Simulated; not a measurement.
Results at the PBE0-D4/def2-TZVP geometry: HOMO energy (PBE0/def2-TZVPP) -6.74 eV; LUMO energy (PBE0/def2-TZVPP) -0.23 eV; HOMO energy (PBE/def2-TZVPP) -5.57 eV.

Each molecule was computed in one conformer, which needn't be the lowest.

(1) Which molecule gave them?
A. `C/[C]([GeH3])=C\F`
B. `C=C(O)CCl`
C. `C1=N[SiH2]C1`
D. `S[SiH2]C[SeH]`

## Answers

(1) D. The others give `C/[C]([GeH3])=C\F`: -7.37, 0.19, -6.17; `C1=N[SiH2]C1`: -7.30, -0.54, -5.85; `C=C(O)CCl`: -7.08, -0.16, -5.87.

Wall-clock times of runs on species here: PBE0-D4/def2-TZVP vibrational analysis (2 runs), 2.1 to 2.6 min each. They ran on 2 to 4 threads of Arm Neoverse V1 or virtual AMD Turin. Shared hosts; development build.
